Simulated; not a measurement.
Q: Isoelectronic series with 82 electrons, all held in the configuration [Hg] 6p2, which need not be the ground one along the series. Calculated with a radial shooting solver on a logarithmic mesh with Libxc functionals: scalar-relativistic Kohn-Sham, BLYP, spin-polarised, spherical densities, finite nucleus; open shells are filled with parallel spins first (spin-orbit coupling, left out, can overturn this in heavy ions); Fermi nuclear charge, rms radius of each element as measured or else 0.836 A^(1/3) + 0.57 fm. Total energies (hartree) and mean radii <r> (bohr):

ion    E (hartree)   6p up  6s down   6s up
Pb     -20877.1393   3.344    2.306   2.322
Po2+   -22185.6100   2.475    1.969   1.979
Rn4+   -23544.8389   2.088    1.742   1.748
Ra6+   -24956.2318   1.840    1.573   1.578
Th8+   -26420.6395   1.660    1.440   1.445
U10+   -27939.4138   1.520    1.332   1.336
Pu12+  -29514.2006   1.406    1.241   1.244
Cm14+  -31147.2180   1.311    1.163   1.166
Cf16+  -32838.9424   1.230    1.094   1.097
Fm18+  -34591.7499   1.160    1.034   1.036
No20+  -36408.1506   1.098   0.9797  0.9821
Rf22+  -38289.7219   1.043   0.9310  0.9332
Sg24+  -40240.0511  0.9938   0.8867  0.8887
Hs26+  -42261.8020  0.9493   0.8462  0.8481
Ds28+  -44355.8958  0.9088   0.8089  0.8107
Fl32+  -48783.2703  0.8378   0.7423  0.7439
Lv34+  -51123.7465  0.8064   0.7123  0.7138
Og36+  -53555.1838  0.7773   0.6843  0.6856

Estimate the row of Cn30+.

A: E (hartree) -46529.0260; 6p up 0.8718; 6s down 0.7744; 6s up 0.7760.

Run times: 19 timed runs behind this took 0.47 to 5.8 s of wall time each (median 0.49 s), on one thread of Intel Xeon Platinum 8259CL. The hosts were shared with other jobs, which can slow a run.
